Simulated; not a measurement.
Results of a calculation; reference values are marked as such.
Ionisation ladder of nobelium, from No LXXXIX to No CII. Each ion is in the ground configuration listed by NIST, and IE = E(next ion) - E(this ion), with E = 0 for the bare nucleus. Level of theory: scalar-relativistic Kohn-Sham, exchange-only LDA, spin-polarised, spherical densities, point nucleus; open shells are filled with parallel spins first (spin-orbit coupling, left out, can overturn this in heavy ions) (a radial shooting solver on a logarithmic mesh with Libxc functionals).

species    configuration  E (hartree)  IE, Delta-SCF (eV)  -e(HOMO) (eV)     HOMO  IE, NIST (eV)    kind  error (eV)
No LXXXIX   [Ne] 3s2 3p2  -25305.2416             13629.5        13546.1    3p up          15000  theory     -1370.5
No XC       [Ne] 3s2 3p1  -24804.3665             13811.2        13729.2    3p up          15200  theory     -1388.8
No XCI          [Ne] 3s2  -24296.8150             15713.9        15635.9       3s          15600  theory      +113.9
No XCII         [Ne] 3s1  -23719.3408             15923.4        15844.0    3s up          15800  theory      +123.4
No XCIII            [Ne]  -23134.1656               33276          33051       2p          31700  theory     +1575.9
No XCIV     [He] 2s2 2p5  -21911.2995               33766          33543  2p down          32200  theory     +1566.2
No XCV      [He] 2s2 2p4  -20670.4152               34246          34028  2p down          32700  theory     +1546.4
No XCVI     [He] 2s2 2p3  -19411.8818               34896          34661    2p up          33200  theory     +1695.7
No XCVII    [He] 2s2 2p2  -18129.4890               35397          35164    2p up          40500  theory     -5102.8
No XCVIII   [He] 2s2 2p1  -16828.6644               35889          35660    2p up          41200  theory     -5311.4
No XCIX         [He] 2s2  -15509.7832               42297          42104       2s          42100  theory      +197.4
No C            [He] 2s1  -13955.3833               42836          42635    2s up          42632  theory      +204.2
No CI               [He]  -12381.1836              167306         166498       1s         166050  theory     +1255.9
No CII               1s1   -6232.8057              169603         168787    1s up         168804  theory      +799.3

Reference values: NIST Atomic Spectra Database (exp. = measured, semi-emp. = semi-empirical, theory = theoretical value adopted there). The ionisation energy per charge of the ion left behind rises most, in proportion, at No CI ([He]), from 428.36 to 1656.5 eV. Open shells are spherical and high-spin; term and fine-structure splittings are not resolved. Spin-orbit splitting is averaged out at the scalar-relativistic level. Nuclear size, the Breit interaction and QED, all absent here, shift the 1s and 2s values of heavy ions.

Run times: 14 timed runs behind this took 0.03 to 0.12 s of wall time each (median 0.08 s), on one thread (processor not recorded).
